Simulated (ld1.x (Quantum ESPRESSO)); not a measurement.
## Building the TM potential for caesium (PBE, scalar-relativistic).

The input file (ld1.x (Quantum ESPRESSO) 7.5):

```
&input
   title='Cs', zed=55., rel=1, dft='PBE', iswitch=3,
   config='[Xe] 5d0 6s1 6p0',
   nld=3, rlderiv=4.55, eminld=-2.0, emaxld=5.0, deld=0.02
 /
 &inputp
   pseudotype=2, tm=.true., lloc=1,
   nlcc=.false.,
   file_pseudopw='Cs.UPF', file_wfcaegen='ae.wfc', file_wfcncgen='nc.wfc', file_beta='beta', file_chi='chi'
 /
3
6S  1  0   1.00   0.00  3.65  3.65  0.0
5D  3  2   0.00   0.00  4.20  4.20  0.0
6P  2  1   0.00   0.00  4.00  4.00  0.0
 &test
   configts(1)='5d0 6s1 6p0'
 /
```

Command:

```bash
ld1.x < Cs.in > Cs.out
```

Resulting log (shortened: banner, matrices, multipoles, cross overlaps and the repeated all-electron block are left out):

```
Program LD1 v.7.5
     --------------------------- All-electron run ----------------------------

     Cs
     scalar relativistic calculation

     atomic number is 55.00
     dft =PBE   lsd =0 sic =0 latt =0  beta=0.20 tr2=1.0E-14
     Exchange-correlation= PBE
                           (   1   4   3   4   0   0   0)
     mesh =1251 r(mesh) = 101.25750 a.u. xmin = -7.00 dx = 0.01250
     1 Ry =  13.60569312 eV, c = 137.03599908

     n l     nl                  e(Ry)          e(Ha)          e(eV)
     1 0     1S 1( 2.00)     -2631.2632     -1315.6316    -35800.1590
     2 0     2S 1( 2.00)      -412.7392      -206.3696     -5615.6028
     2 1     2P 1( 6.00)      -370.2338      -185.1169     -5037.2869
     3 0     3S 1( 2.00)       -85.8062       -42.9031     -1167.4532
     3 1     3P 1( 6.00)       -72.1296       -36.0648      -981.3729
     4 0     4S 1( 2.00)       -16.1912        -8.0956      -220.2926
     4 1     4P 1( 6.00)       -11.8194        -5.9097      -160.8113
     3 2     3D 1(10.00)       -52.0614       -26.0307      -708.3317
     5 0     5S 1( 2.00)        -1.9647        -0.9824       -26.7316
     5 1     5P 1( 6.00)        -0.9935        -0.4968       -13.5178
     4 2     4D 1(10.00)        -5.4572        -2.7286       -74.2490
     5 2     5D 1( 0.00)        -0.0282        -0.0141        -0.3837
     6 0     6S 1( 1.00)        -0.1533        -0.0767        -2.0862
     6 1     6P 1( 0.00)        -0.0543        -0.0271        -0.7384

     final scf error:  6.5E-15 reached in  27 iterations

     Etot =  -15573.867606 Ry,   -7786.933803 Ha, -211893.263387 eV

     Ekin =   16409.340735 Ry,    8204.670368 Ha,  223260.454391 eV
     Encl =  -37688.139950 Ry,  -18844.069975 Ha, -512773.266540 eV
     Eh   =    6088.920038 Ry,    3044.460019 Ha,   82843.977482 eV
     Exc  =    -383.988428 Ry,    -191.994214 Ha,   -5224.428720 eV

     normalization and overlap integrals

     s(1S/1S) =  1.000000  <r> =   0.0261  <r2> =    0.0009  r(max) =   0.0169
     s(2S/2S) =  1.000000  <r> =   0.1121  <r2> =    0.0148  r(max) =   0.0947
     s(2P/2P) =  1.000000  <r> =   0.0982  <r2> =    0.0118  r(max) =   0.0765
     s(3S/3S) =  1.000000  <r> =   0.2990  <r2> =    0.1022  r(max) =   0.2739
     s(3P/3P) =  1.000000  <r> =   0.2970  <r2> =    0.1023  r(max) =   0.2672
     s(4S/4S) =  1.000000  <r> =   0.6947  <r2> =    0.5447  r(max) =   0.6409
     s(4P/4P) =  1.000000  <r> =   0.7394  <r2> =    0.6221  r(max) =   0.6738
     s(3D/3D) =  1.000000  <r> =   0.2736  <r2> =    0.0884  r(max) =   0.2215
     s(5S/5S) =  1.000000  <r> =   1.7413  <r2> =    3.4190  r(max) =   1.5375
     s(5P/5P) =  1.000000  <r> =   2.0872  <r2> =    4.9775  r(max) =   1.7863
     s(4D/4D) =  1.000000  <r> =   0.8366  <r2> =    0.8151  r(max) =   0.7172
     s(5D/5D) =  1.000000  <r> =   6.2222  <r2> =   50.4685  r(max) =   3.5084
     s(6S/6S) =  1.000000  <r> =   5.6889  <r2> =   36.9488  r(max) =   4.7954
     s(6P/6P) =  1.000000  <r> =   8.0986  <r2> =   75.1784  r(max) =   6.7205

     ------------------------ End of All-electron run ------------------------

     --------------------- Generating NC pseudopotential ---------------------

      Generating local pot.: lloc=1, matching radius rcloc =   4.0000

      Wfc   6S  rcut= 3.642  Using Troullier-Martins method

      Wfc   5D  rcut= 4.232  Using Troullier-Martins method

     ------------------- End of pseudopotential generation -------------------

     Computing logarithmic derivative in   4.53324
     Computing logarithmic derivative in   4.53324
     Computing the partial wave expansion
     R is outside the sphere for l=    0 j= 0.00
       no projector for channel:   1
     R is outside the sphere for l=    2 j= 0.00

     ---------------------- Testing the pseudopotential ----------------------

     Cs
     scalar relativistic calculation

     atomic number is 55.00   valence charge is  1.00
     dft =PBE   lsd =0 sic =0 latt =0  beta=0.20 tr2=1.0E-14
     mesh =1251 r(mesh) = 101.25750 xmin = -7.00 dx = 0.01250

     n l     nl             e AE (Ry)        e PS (Ry)    De AE-PS (Ry)
     3 2     5D   1( 0.00)       -0.02820       -0.02820       -0.00000
     1 0     6S   1( 1.00)       -0.15333       -0.15333       -0.00000
     2 1     6P   1( 0.00)       -0.05427       -0.05430        0.00003

     eps = 2.8E-16  iter =  4

     Etot =  -15573.867606 Ry,   -7786.933803 Ha, -211893.263387 eV
     Etotps =    -0.266924 Ry,      -0.133462 Ha,      -3.631687 eV

     Ekin =       0.081446 Ry,       0.040723 Ha,       1.108130 eV
     Encl =      -0.270275 Ry,      -0.135137 Ha,      -3.677275 eV
     Ehrt =       0.158476 Ry,       0.079238 Ha,       2.156170 eV
     Ecxc =      -0.153955 Ry,      -0.076977 Ha,      -2.094660 eV
     Epseu=      -0.082616 Ry,      -0.041308 Ha,      -1.124051 eV

     ---------------------- End of pseudopotential test ----------------------
```

Note: ghost state, extra bound levels that the all-electron valence spectrum of the same l lacks: s at -37.4 eV. A true bound ghost makes a file unfit for plane-wave use.

Generation and configuration tests took about 1.2 s on one core of a shared server CPU.
